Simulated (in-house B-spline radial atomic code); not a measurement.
Cf²⁺: [Rn] 5f10

Method: Dirac-Kohn-Sham B97-1, spherical fractional occupations, Fermi nucleus of rms radius 5.84348 fm. Calculated with an all-electron radial atomic-structure program (B-spline basis).

Screening seen three ways: the hydrogenic charge with the same mean radius, Z_r = [3n² - l(l+1)]/(2<r>), the one with the same energy, Z_e = n√(-2ε), and Slater's rules. Values are occupation-weighted means over j. An effective charge above Z reflects the relativistic contraction of the inner shells.

| shell | electrons | ε (eV) | <r> (bohr) | Z_r | Z_e | Slater |
| --- | --- | --- | --- | --- | --- | --- |
| 1s | 2 | -135300 | 0.0124 | 120.94 | 99.72 | 97.70 |
| 2s | 2 | -25950 | 0.05116 | 117.27 | 87.35 | 93.85 |
| 2p | 6 | -21591 | 0.0484 | 103.30 | 79.67 | 93.85 |
| 3s | 2 | -6710.5 | 0.1336 | 101.04 | 66.63 | 86.75 |
| 3p | 6 | -5492.9 | 0.1382 | 90.46 | 60.28 | 86.75 |
| 3d | 10 | -4316.5 | 0.1278 | 82.13 | 53.43 | 76.85 |
| 4s | 2 | -1790.6 | 0.2887 | 83.12 | 45.89 | 70.25 |
| 4p | 6 | -1386.1 | 0.3112 | 73.92 | 40.37 | 70.25 |
| 4d | 10 | -950.02 | 0.3247 | 64.68 | 33.42 | 58.85 |
| 4f | 14 | -535.78 | 0.316 | 56.96 | 25.10 | 47.45 |
| 5s | 2 | -422.25 | 0.5908 | 63.47 | 27.85 | 40.35 |
| 5p | 6 | -290.82 | 0.6632 | 55.04 | 23.12 | 40.35 |
| 5d | 10 | -144.6 | 0.7757 | 44.47 | 16.30 | 26.85 |
| 6s | 2 | -72.967 | 1.309 | 41.26 | 13.89 | 11.75 |
| 6p | 6 | -41.42 | 1.63 | 32.52 | 10.47 | 11.75 |
| 5f | 10 | -18.749 | 1.188 | 26.52 | 5.87 | 16.85 |

The least bound orbital is 5f7/2 at -18.04 eV, while the most diffuse is 6p3/2 (<r> = 1.717 bohr against 1.206 bohr): energy order and size order differ.

Spin-orbit splittings of the orbital energies (j = l + 1/2 above j = l - 1/2 when positive): 2p 5266 eV, 3p 1236 eV, 3d 240.8 eV, 4p 333.3 eV, 4d 59.91 eV, 4f 16.39 eV, 5p 84.78 eV, 5d 12.68 eV, 6p 13.45 eV, 5f 1.644 eV.

For the 1s electron the small component carries 14.8 % of the norm, the zero-frequency Breit interaction raises the level by 639.5 eV, self-energy by 455.7 eV, and vacuum polarisation lowers it by 125.3 eV.

Caution: exact exchange at fractional occupations of open shells leaves self-interaction of up to several eV.

Run time: the run behind this took 3 s on one thread (processor not recorded).
